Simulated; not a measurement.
A set of 12 reactions (group exchange), with CCSD(T)/CBS values in kJ/mol:

```json
{"reaction": "`[AlH2][SiH2]CS[SiH3]` + CH₄ → `CC[SiH2][AlH2]` + `[SiH3]S`", "ΔE": "44.5"}
{"reaction": "`[GeH3][CH]=[Se]` + `B[SiH2][SiH3]` → `[SiH3][SiH2][BH][GeH3]` + `C=[Se]`", "ΔE": "-13.8"}
{"reaction": "`ClC[SiH2][GeH3]` + `C[SiH2]C` → `C[SiH](C)CCl` + `[SiH3][GeH3]`", "ΔE": "-8.9"}
{"reaction": "`BN[SiH2]CO` + `[OH][SnH3]` → `O[CH2][SnH2][OH]` + `BN[SiH3]`", "ΔE": "7.4"}
{"reaction": "`CCOB(Cl)Cl` + CH₄ → `CCOB(C)Cl` + HCl", "ΔE": "70.5"}
{"reaction": "`[NH2][AlH][CH2][GeH3]` + `FCBr` → `F[CH2][GeH3]` + `[NH2][AlH][CH2]Br`", "ΔE": "28.5"}
{"reaction": "`[F][Al]([F])[I]` + `CC1C=N1` → `[CH3][Al]([F])[I]` + `FC1C=N1`", "ΔE": "196.1"}
{"reaction": "`N=C(F)CCl` + SiH₄ → `N=C([SiH3])CCl` + H–F", "ΔE": "-28.7"}
{"reaction": "`[OH][Al]([SH])[Cl]` + `C=CCCF` → `[OH][AlH][SH]` + `C=CCC(F)Cl`", "ΔE": "214.3"}
{"reaction": "`C[SiH](Cl)Cl` + `Fc1ccccc1` → `C[Si](Cl)(Cl)c1ccccc1` + H–F", "ΔE": "-87.5"}
{"reaction": "`CO/C(F)=[CH]/[AlH2]` + `C=C([SiH3])NC` → `C=C([SiH3])[NH][AlH2]` + `C/C=C(\\F)OC`", "ΔE": "-108.5"}
{"reaction": "`C=[N][AlH][SiH2]Br` + `CC` → `C=[N][AlH][CH2]C` + `[SiH3]Br`", "ΔE": "26.6"}
```

Gas-phase electronic energies from the program, PBE0-D4/def2-TZVP geometries. CBS: MP2 limit from def2 TZ/QZ plus the TZ coupled-cluster correction, frozen cores. This one scheme is used for every species. Double bonds are as drawn, so ΔE can hold a change between cis and trans. DFT in def2-TZVPP. Elements past krypton have def2 core potentials. For Br, Ge, I, Se, Sn outer-core shells are correlated without core-valence functions, which leaves a few kJ/mol of doubt a bond. Scalar relativity is left out up to krypton. Each species was taken in one conformer, which may not be the lowest. Close contacts that the SMILES don't draw, and that count in the energies: S···Al 2.52 Å in `[AlH2][SiH2]CS[SiH3]`; Br···Al 2.84 Å in `[NH2][AlH][CH2]Br`.

Question: Give the mean, mean absolute and largest difference (level minus CCSD(T)/CBS, kJ/mol) for: r2SCAN-D4, PBE0-D4, ωB97X-V, ωB97M-V, B2PLYP, r2SCAN, PBE0, MP2/def2-TZVPP, SCS-MP2/def2-TZVPP, CCSD/def2-TZVPP, MP2/def2-QZVPP, HF/CBS(def2), MP2/CBS(def2), CCSD/CBS(def2). (Best estimate.)

Answer: Computed: 
```
             level  mean  mean absolute  largest
         r2SCAN-D4   5.0            8.6     22.6
           PBE0-D4   3.0            7.9    -20.2
           ωB97X-V   3.1            7.7     23.0
           ωB97M-V   2.0            7.1     18.5
            B2PLYP   3.2            6.4     21.1
            r2SCAN   5.5            8.8     28.1
              PBE0   3.9            9.0     28.3
    MP2/def2-TZVPP   0.9            4.2    -13.4
SCS-MP2/def2-TZVPP   1.6            3.4     10.1
   CCSD/def2-TZVPP   0.9            3.8    -11.9
    MP2/def2-QZVPP   0.5            5.4    -16.0
      HF/CBS(def2)   5.8           14.0     42.5
     MP2/CBS(def2)   0.2            6.1    -18.1
    CCSD/CBS(def2)   0.2            2.2     -7.8
```

The largest T1 diagnostic in the set is 0.015, for `C=[Se]` (customary mark 0.02).

CCSD(T)/CBS is a level of theory with its own doubt, and the functionals carry their triple-zeta basis error, so these figures describe this set and don't rank the functionals.

Wall times of runs on species here (2 to 18 atoms): PBE0-D4/def2-TZVPP single point (46 runs), 0.15 to 39 s each on 2 to 6 threads, plus one NVIDIA H100 GPU for 2 of the runs; B97M-V/def2-TZVPP single point (32 runs), 0.45 to 86 s each on 2 to 6 threads, plus one NVIDIA H100 GPU for one of the runs; wB97M-V/def2-TZVPP single point (46 runs), 0.55 to 67 s each on 2 to 6 threads, plus one NVIDIA H100 GPU for 2 of the runs; PBE0-D4/def2-TZVP relaxation (46 runs), 0.65 s to 2 min each on 2 to 6 threads, plus one NVIDIA H100 GPU for 3 of the runs; CCSD(T)/def2-QZVPP single point (8 runs), 0.75 s to 4.8 min each on 2 to 4 threads; CCSD(T)/def2-TZVPP single point (46 runs), 0.25 s to 20 min each on 2 to 6 threads, plus one NVIDIA H100 GPU for 4 of the runs. They ran on various AMD EPYC, Arm Neoverse and Intel Xeon processors (where recorded). Some hosts and some GPUs were shared, and the program was a development build.
